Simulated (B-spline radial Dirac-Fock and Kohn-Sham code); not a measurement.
# Photoemission from U at Ga Kα (9251.7 eV), detector at θ = 60°, φ = 180°

System: the U atom, configuration 1s2 2s2 2p6 3s2 3p6 3d10 4s2 4p6 4d10 4f14 5s2 5p6 5d10 5f3 6s2 6p6 6d1 7s2. These are calculated numbers from a radial finite-basis atomic code; the model is Dirac-Hartree-Slater photoionisation with a Latter tail; cross sections with all multipoles, angular parameters from the dipole term and its interference with E2. Thresholds are tabulated edges, those marked * orbital energies of the model. For linearly polarised light dσ/dΩ = σ/(4π) [1 + β P₂(cos θ) + (δ + γ cos²θ) sin θ cos φ], with θ from the polarisation vector and φ the angle between the beam and the projection of the electron momentum on the plane normal to the polarisation. The dipole factor is 1 + βP₂ and the non-dipole term is the rest of the bracket. Open shells are filled statistically over j.

Input of the calculation (task.json; shells as n, l, electrons):

```json
{"items": [{
  "Z": 92,
  "q": 0,
  "cfg": [[1, 0, 2], [2, 0, 2], [2, 1, 6], [3, 0, 2], [3, 1, 6], [3, 2, 10], [4, 0, 2], [4, 1, 6], [4, 2, 10], [4, 3, 14], [5, 0, 2], [5, 1, 6], [5, 2, 10], [5, 3, 3], [6, 0, 2], [6, 1, 6], [6, 2, 1], [7, 0, 2]],
  "A": 238,
  "rrms": 5.8571,
  "do": "xps",
  "hv": [70.3, 80, 97.9, 100, 110.0, 134.0, 150, 157.0, 177.0, 197.0, 199.0, 374.0, 400, 551.0, 587.0, 600, 814.0, 1020.0, 1190.0, 1253.6, 1486.9, 1490.0, 1840.0, 2600.0, 2880.0, 3610.0, 3910.0, 7830.0, 9251.7, 9990.0],
  "edges": {"K": 115606.0, "L1": 21757.0, "L2": 20948.0, "L3": 17166.0, "M1": 5548.0, "M2": 5182.0, "M3": 4303.0, "M4": 3728.0, "M5": 3552.0, "N1": 1439.0, "N2": 1271.0, "N3": 1043.0, "N4": 778.3, "N5": 736.2, "N6": 388.2, "N7": 377.4, "O1": 321.0, "O2": 257.0, "O3": 192.0, "O4": 102.8, "O5": 94.2}
}]}
```

Command: `python xray2_run.py task.json out`

| subshell | threshold (eV) | σ (kb) | β | γ | δ | dipole factor | non-dipole term | dσ/dΩ (kb/sr) |
| --- | --- | --- | --- | --- | --- | --- | --- | --- |
| 3s | 5548.0 | 5.92 | 1.81 | 0.51 | -0.006 | 0.774 | -0.105 | 0.315 |
| 3p1/2 | 5182.0 | 8.76 | 1.56 | 0.02 | -0.002 | 0.805 | -0.002 | 0.560 |
| 3p3/2 | 4303.0 | 17.1 | 1.65 | -0.04 | 0.025 | 0.794 | -0.014 | 1.06 |
| 3d3/2 | 3728.0 | 13.8 | 1.32 | 0.70 | 0.135 | 0.835 | -0.268 | 0.624 |
| 3d5/2 | 3552.0 | 17.7 | 1.24 | 0.83 | 0.134 | 0.845 | -0.297 | 0.774 |
| 4s | 1439.0 | 1.87 | 1.84 | -0.01 | -0.007 | 0.771 | +0.009 | 0.116 |
| 4p1/2 | 1271.0 | 2.40 | 1.67 | 0.12 | -0.009 | 0.791 | -0.017 | 0.148 |
| 4p3/2 | 1043.0 | 4.35 | 1.76 | 0.18 | 0.024 | 0.780 | -0.060 | 0.250 |
| 4d3/2 | 778.3 | 2.93 | 1.39 | 1.02 | 0.111 | 0.826 | -0.316 | 0.119 |
| 4d5/2 | 736.2 | 3.75 | 1.24 | 1.08 | 0.121 | 0.845 | -0.339 | 0.151 |
| 4f5/2 | 388.2 | 0.568 | 0.86 | 1.52 | 0.347 | 0.892 | -0.629 | 0.0119 |
| 4f7/2 | 377.4 | 0.683 | 0.82 | 1.52 | 0.360 | 0.898 | -0.640 | 0.0140 |
| 5s | 321.0 | 0.496 | 1.84 | -0.08 | -0.007 | 0.770 | +0.023 | 0.0313 |
| 5p1/2 | 257.0 | 0.586 | 1.68 | 0.17 | -0.009 | 0.790 | -0.028 | 0.0355 |
| 5p3/2 | 192.0 | 1.03 | 1.78 | 0.24 | 0.024 | 0.778 | -0.073 | 0.0577 |
| 5d3/2 | 102.8 | 0.564 | 1.40 | 1.07 | 0.106 | 0.825 | -0.323 | 0.0225 |
| 5d5/2 | 94.20 | 0.713 | 1.24 | 1.12 | 0.119 | 0.845 | -0.346 | 0.0283 |
| 5f5/2 | 8.23* | 0.0119 | 0.85 | 1.52 | 0.342 | 0.894 | -0.625 | 0.000255 |
| 5f7/2 | 7.24* | 0.0140 | 0.81 | 1.51 | 0.355 | 0.899 | -0.636 | 0.000293 |
| 6s | 51.67* | 0.103 | 1.84 | -0.09 | -0.007 | 0.770 | +0.025 | 0.00652 |
| 6p1/2 | 33.53* | 0.104 | 1.69 | 0.18 | -0.010 | 0.789 | -0.030 | 0.00628 |
| 6p3/2 | 23.99* | 0.167 | 1.78 | 0.25 | 0.023 | 0.777 | -0.075 | 0.00935 |
| 6d3/2 | 4.31* | 0.00410 | 1.40 | 1.08 | 0.105 | 0.825 | -0.324 | 0.000163 |
| 6d5/2 | 3.72* | 0.00467 | 1.24 | 1.13 | 0.119 | 0.846 | -0.347 | 0.000186 |
| 7s | 5.54* | 0.0105 | 1.84 | -0.09 | -0.007 | 0.770 | +0.026 | 0.000666 |
